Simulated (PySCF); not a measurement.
C$_{7}$H$_{8}$CuN, singlet, at a GFN2-xTB geometry (such geometries of metal compounds can be far from the true shape); CAMB3LYP/STO-3G in PySCF.

Input for PySCF:
```python
from pyscf import gto, scf, dft

mol = gto.M(
    atom='''
Cu   -0.045912   -0.021644   -0.080338
C    -1.984756   -0.606248   -0.839017
C    -1.026680   -1.564065   -1.232630
C    -0.071621   -0.917040   -2.045075
C    -0.439768    0.440779   -2.153403
C    -1.622112    0.632622   -1.407967
H    -2.878389   -0.803042   -0.270091
H    -1.062586   -2.619279   -1.017617
H     0.747334   -1.392783   -2.558870
H     0.049863    1.181604   -2.763680
H    -2.190977    1.545814   -1.349117
C     2.291909    0.906255    3.449896
N     1.544567    0.608280    2.316399
C     0.918292    0.358453    1.367239
H     2.214698    1.973152    3.666596
H     3.337242    0.645249    3.275744
H     1.910698    0.334468    4.297797
''',
    basis='sto-3g',
    charge=0,
    spin=0,
    verbose=4,
)

mf = dft.RKS(mol)
mf.xc = 'camb3lyp'
mf.kernel()
mf.analyze()
```

Task: Predict the main parts of the log of this PySCF run.

Result: 
```
PySCF version 2.14.0

[INPUT] verbose = 4
[INPUT] num. atoms = 17
[INPUT] num. electrons = 86
[INPUT] charge = 0
[INPUT] spin (= nelec alpha-beta = 2S) = 0
[INPUT] symmetry False subgroup None
[INPUT] Mole.unit = angstrom
[INPUT] Symbol           X                Y                Z      unit          X                Y                Z       unit  Magmom
[...]
nuclear repulsion = 649.293792237206
number of shells = 40
number of NR pGTOs = 198
number of NR cGTOs = 66
basis = sto-3g
ecp = {}

******** <class 'pyscf.dft.rks.RKS'> ********
method = RKS
initial guess = minao
damping factor = 0
level_shift factor = 0
DIIS = <class 'pyscf.scf.diis.CDIIS'>
diis_start_cycle = 1
diis_space = 8
diis_damp = 0
SCF conv_tol = 1e-09
SCF conv_tol_grad = None
SCF max_cycles = 50
direct_scf = True
direct_scf_tol = 1e-13
XC library pyscf.dft.libxc version 7.1.2
    S. Lehtola, C. Steigemann, M. J. T. Oliveira, and M. A. L. Marques,  SoftwareX 7, 1–5 (2018)
XC functionals = camb3lyp
    T. Yanai, D. P. Tew, and N. C. Handy,  Chem. Phys. Lett. 393, 51 (2004)
radial grids:
    Treutler-Ahlrichs [JCP 102, 346 (1995); DOI:10.1063/1.469408] (M4) radial grids

becke partition: Becke, JCP 88, 2547 (1988); DOI:10.1063/1.454033
pruning grids: <function nwchem_prune>
grids dens level: 3
symmetrized grids: False
atomic radii adjust function: <function treutler_atomic_radii_adjust>
small_rho_cutoff = 0
Set gradient conv threshold to 3.16228e-05
Initial guess from minao.
tot grids = 211832
init E= -1943.55156117076
[...]
cycle= 1 E= -1919.05355432824  delta_E= 24.5  |g|= 6.73  |ddm|=  8.9

WARN: HOMO -0.171114397349437 == LUMO -0.171112479611683

cycle= 2 E= -1932.03420120679  delta_E=  -13  |g|= 3.45  |ddm|= 11.1
[...]
cycle= 3 E= -1905.04804683695  delta_E=   27  |g|= 6.97  |ddm|= 15.4
[...]
cycle= 4 E= -1941.97056303171  delta_E= -36.9  |g|= 1.95  |ddm|=   10
[...]
cycle= 5 E= -1918.68715401915  delta_E= 23.3  |g|= 7.63  |ddm|= 7.82
[...]
cycle= 6 E= -1918.84261973  delta_E= -0.155  |g|= 7.71  |ddm|= 0.0643
[...]
cycle= 7 E= -1921.77526906439  delta_E= -2.93  |g|= 8.75  |ddm|= 0.82
[...]
cycle= 8 E= -1920.29251931582  delta_E= 1.48  |g|=  8.3  |ddm|= 0.404
[...]
cycle= 9 E= -1920.19355421871  delta_E= 0.099  |g|= 8.26  |ddm|= 0.0319
[...]
cycle= 10 E= -1920.09337147478  delta_E=  0.1  |g|= 8.23  |ddm|= 0.0704
[...]
cycle= 11 E= -1939.61521144173  delta_E= -19.5  |g|= 3.51  |ddm|=  7.8
[...]
cycle= 12 E= -1940.31061497991  delta_E= -0.695  |g|= 4.99  |ddm|= 4.83
[...]
cycle= 13 E= -1932.66398488199  delta_E= 7.65  |g|=  3.5  |ddm|= 6.79
[...]
cycle= 14 E= -1943.15697206678  delta_E= -10.5  |g|= 1.18  |ddm|= 5.98
[...]
cycle= 15 E= -1943.36180719627  delta_E= -0.205  |g|= 1.27  |ddm|= 1.76
[...]
cycle= 16 E= -1943.4977843634  delta_E= -0.136  |g|= 0.892  |ddm|= 0.572
[...]
cycle= 17 E= -1943.49826688855  delta_E= -0.000483  |g|= 0.783  |ddm|= 1.24
[...]
cycle= 18 E= -1943.62733579971  delta_E= -0.129  |g|= 0.108  |ddm|= 0.611
[...]
cycle= 19 E= -1943.62824002002  delta_E= -0.000904  |g|= 0.0847  |ddm|= 0.0477
[...]
cycle= 20 E= -1943.62907011616  delta_E= -0.00083  |g|= 0.0525  |ddm|= 0.0369
[...]
cycle= 21 E= -1943.62955603042  delta_E= -0.000486  |g|= 0.0122  |ddm|= 0.0436
[...]
cycle= 22 E= -1943.62958406772  delta_E= -2.8e-05  |g|= 0.00164  |ddm|= 0.0109
[...]
cycle= 23 E= -1943.62958435489  delta_E= -2.87e-07  |g|= 0.00147  |ddm|= 0.00173
[...]
cycle= 24 E= -1943.62958453149  delta_E= -1.77e-07  |g|= 0.00122  |ddm|= 0.000852
[...]
cycle= 25 E= -1943.62958486112  delta_E= -3.3e-07  |g|= 0.000102  |ddm|= 0.00178
[...]
cycle= 26 E= -1943.62958488634  delta_E= -2.52e-08  |g|= 7.53e-05  |ddm|= 0.00057
[...]
cycle= 27 E= -1943.62958492833  delta_E= -4.2e-08  |g|= 7.28e-05  |ddm|= 0.00116
[...]
cycle= 28 E= -1943.62958497116  delta_E= -4.28e-08  |g|= 5.45e-05  |ddm|= 0.0016
[...]
cycle= 29 E= -1943.62958499198  delta_E= -2.08e-08  |g|= 4.07e-05  |ddm|= 0.00117
[...]
cycle= 30 E= -1943.62958500077  delta_E= -8.79e-09  |g|= 3.05e-05  |ddm|= 0.000567
[...]
cycle= 31 E= -1943.62958500959  delta_E= -8.81e-09  |g|= 2.63e-05  |ddm|= 0.000605
[...]
cycle= 32 E= -1943.62958501831  delta_E= -8.72e-09  |g|= 2.71e-05  |ddm|= 0.000754
[...]
cycle= 33 E= -1943.62958502728  delta_E= -8.98e-09  |g|= 1.56e-05  |ddm|= 0.00122
[...]
cycle= 34 E= -1943.62958502885  delta_E= -1.57e-09  |g|= 8.98e-06  |ddm|= 0.000438
[...]
cycle= 35 E= -1943.62958502935  delta_E= -5.02e-10  |g|= 4.93e-06  |ddm|= 0.0003
[...]
Extra cycle  E= -1943.62958502932  delta_E= 2.73e-11  |g|= 1.88e-05  |ddm|= 2.69e-05
converged SCF energy = -1943.62958502932
**** SCF Summaries ****
Total Energy =                       -1943.629585029324289
Nuclear Repulsion Energy =             649.293792237205935
One-electron Energy =                -3982.441717758866616
Two-electron Energy =                 1389.518340492336620
Two-electron Coulomb Energy =         1504.110383911816598
DFT Exchange-Correlation Energy =     -114.592043419479992
HOMO-LUMO gap [eV] =                     6.544739059337214
**** MO energy ****
[...]
 ** Mulliken pop on meta-lowdin orthogonal AOs  **
 ** Mulliken pop  **
 ** Mulliken atomic charges  **
charge of    0Cu =      0.96464
charge of    1C =     -0.19066
charge of    2C =     -0.19135
charge of    3C =     -0.19187
charge of    4C =     -0.19151
charge of    5C =     -0.19078
charge of    6H =      0.07500
charge of    7H =      0.07502
charge of    8H =      0.07503
charge of    9H =      0.07503
charge of   10H =      0.07500
charge of   11C =     -0.05436
charge of   12N =     -0.11136
charge of   13C =     -0.43098
charge of   14H =      0.07105
charge of   15H =      0.07105
charge of   16H =      0.07105
Dipole moment(X, Y, Z, Debye):  0.05634,  0.04175,  0.14833
```
